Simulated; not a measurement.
All-electron atom: Ta L in [Ar] 3d6. All-electron calculation, Dirac Kohn-Sham, PBE, spin-unpolarised, spherical densities, finite nucleus; open shells are shared between the two j in proportion to 2j + 1; Fermi nuclear charge, rms radius 5.3507 fm. Program: a radial shooting solver on a logarithmic mesh with Libxc functionals.

Normalised radial functions P(r) = r R(r) (large component), r in bohr:

r          2p1/2   2p3/2    3p3/2
0.001188  0.0738  0.0146   0.0079
0.001475  0.0938  0.0219   0.0119
0.001831  0.1200  0.0328   0.0177
0.002272  0.1546  0.0490   0.0265
0.002842  0.2028  0.0739   0.0399
0.003528  0.2650  0.1093   0.0590
0.004378  0.3482  0.1608   0.0867
0.005434  0.4592  0.2348   0.1265
0.006744  0.6064  0.3396   0.1826
0.008437  0.8075  0.4923   0.2640
0.01047   1.0586  0.6942   0.3709
0.013     1.3742  0.9622   0.5112
0.01613   1.7574  1.3056   0.6879
0.02002   2.2009  1.7258   0.8974
0.02484   2.6797  2.2088   1.1249
0.03108   3.1610  2.7356   1.3444
0.03858   3.5329  3.1986   1.4818
0.04788   3.7196  3.5208   1.4659
0.05942   3.6344  3.5985   1.2091
0.07375   3.2366  3.3582   0.6507
0.09153   2.5700  2.8032  -0.1915
0.1145    1.7422  2.0116  -1.2105
0.1421    1.0026  1.2312  -2.0583
0.1764    0.4652  0.6130  -2.4762
0.2189    0.1655  0.2367  -2.3142
0.2717    0.0425  0.0669  -1.6933
0.3372    0.0073  0.0128  -0.9471
0.4218    0.0007  0.0014  -0.3721
0.5236    0.0000  0.0001  -0.1025
0.6498    0.0000  0.0000  -0.0177

2p1/2: eigenvalue -13923.6 eV, 0 radial nodes, <r> = 0.0646 bohr, 90 % of the charge inside 0.107 bohr. 2p3/2: eigenvalue -12641.9 eV, 0 radial nodes, <r> = 0.0723 bohr, 90 % of the charge inside 0.117 bohr. 3p3/2: eigenvalue -4733.3 eV, 1 radial node at r = 0.0875 bohr, <r> = 0.198 bohr, 90 % of the charge inside 0.295 bohr.

Run time: the run behind this took 0.09 s on one thread (processor not recorded).
